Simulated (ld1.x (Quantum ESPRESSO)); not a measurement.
**curium: variants of one PAW potential**

Base potential:

ld1.x (Quantum ESPRESSO) 7.5 input, shortened:

```
&input
   title='Cm', zed=96., rel=1, dft='PZ', iswitch=3,
   config='[Rn] 5f7 6d0 7s0 7p0'
 /
 &inputp
   pseudotype=3, lpaw=.true., tm=.true., lloc=-1, rcloc=2.15,
   nlcc=.true., new_core_ps=.true., rcore=0.80,
   which_augfun='BESSEL', rmatch_augfun=0.85
 /
8
6S  1  0   2.00   0.00  1.90  2.45  0.0
7S  2  0   0.00   0.00  1.90  2.45  0.0
6P  2  1   6.00   0.00  2.25  2.80  0.0
7P  3  1   0.00   0.00  2.25  2.80  0.0
5D  3  2  10.00   0.00  1.05  1.30  0.0
6D  4  2   0.00   0.00  1.05  1.30  0.0
5F  4  3   7.00   0.00  1.10  1.30  0.0
5F  4  3   0.00  -1.55  1.10  1.30  0.0
 &test
   configts(1)='5d10 5f7 6s2 6p6 6d0 7s0 7p0'
 /
```

Cutoffs, loose and tight: the cutoffs (Ry, on a coarse ladder) from which the occupation-weighted sum of valence levels, in a spherical-Bessel basis at the reference potential, stays within 10 and 1 mRy of its value at 400 Ry. They do not see the model core or the augmentation charge, which bear on the density cutoff. Test errors are all-electron minus pseudo excitation energies from the reference, over the configurations 5d10 5f7 6s2 6p6 6d1 7s2 7p0; 5d10 5f7 6s2 6p6 6d1 7s1 7p0; 5d10 5f7 6s2 6p6 6d1 7s0 7p0; 5d10 5f8 6s2 6p6 6d0 7s1 7p0; 5d10 5f7 6s2 6p6 6d1.5 7s1.5 7p0; 5d10 5f7 6s2 6p6 6d0 7s2 7p0; 5d10 5f7 6s2 6p5 6d1 7s2 7p0 (two spin-polarised tests are not counted in the largest error). A dash means not determined; rows that change the core or the reference have their own tests.

Cutoffs are not given where the Bessel-basis levels miss the radial ones by over 6 mRy, ghosts where they miss by over 20 mRy; a channel whose overlap is not positive is not tested.

A file whose overlap is not positive is unfit for use, and its test errors describe a broken file.

| change | outcome | bound ghosts | largest test error (meV) |
| --- | --- | --- | --- |
| base | generated, overlap not positive | not determined (overlap not positive) | test run stopped at test 2 of 9 (negative rho), 1 before it not solved |
| core correction a·sin(br)/r model core, default radius (ld1.x builds one for every PAW set, though the input has nlcc=.false.) | generated, overlap not positive | not determined (overlap not positive) | test run stopped at test 4 of 9 (negative rho), 3 before it not solved |
| core correction Bessel-smoothed model core inside 0.52 bohr | generated, overlap not positive | not determined (overlap not positive) | test run stopped at test 1 of 9 (negative rho) |
| core correction Bessel-smoothed model core inside 0.68 bohr | generated, overlap not positive | not determined (overlap not positive) | test run stopped at test 2 of 9 (negative rho), 1 before it not solved |
| core correction Bessel-smoothed model core inside 0.78 bohr | generated, overlap not positive | not determined (overlap not positive) | test run stopped at test 2 of 9 (negative rho), 1 before it not solved |
| core correction Bessel-smoothed model core inside 0.94 bohr | generated, overlap not positive | not determined (overlap not positive) | test run stopped at test 1 of 9 (negative rho) |
| core correction Bessel-smoothed model core inside 1.14 bohr | generated, overlap not positive | not determined (overlap not positive) | test run stopped at test 2 of 9 (negative rho), 1 before it not solved |
| core correction Bessel-smoothed model core inside 1.30 bohr | generated, overlap not positive | not determined (overlap not positive) | test run stopped at test 2 of 9 (negative rho), 1 before it not solved |
| core correction Bessel-smoothed model core inside 1.40 bohr | generated, overlap not positive | not determined (overlap not positive) | test run stopped at test 1 of 9 (negative rho) |
| core correction Bessel-smoothed model core inside 1.56 bohr | generated, overlap not positive | not determined (overlap not positive) | test run stopped at test 1 of 9 (negative rho) |

Cost: 10 timed runs behind this took 1.5 to 3.1 s of wall time each (median 2.4 s), on one thread (processor not recorded).
